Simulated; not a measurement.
The gradient vanishes at this geometry of [Al(Me)2H]+.

```xyz
10

Al    -0.1197    -0.9251     0.2307
C      1.6586     0.3317    -0.2996
H      2.1866     0.1340     0.6344
H      1.9350    -0.2716    -1.1656
H      1.2786     1.3329    -0.4724
C     -1.6221     0.2776     0.1530
H     -1.7420     0.7005    -0.8472
H     -2.5106    -0.3136     0.4045
H     -1.5161     1.0925     0.8730
H      0.4517    -2.3587     0.4893
```
Charge +1, spin multiplicity 2.

**Question.** A frequency calculation with PBE0/def2-TZVP, unrestricted follows. What does it show?

**Answer.** Minimum. Modes (cm⁻¹): 53, 78, 106, 261, 355, 405, 417, 444, 634, 694, 717, 1009 (the lowest ones). At this point <S²> = 0.76.
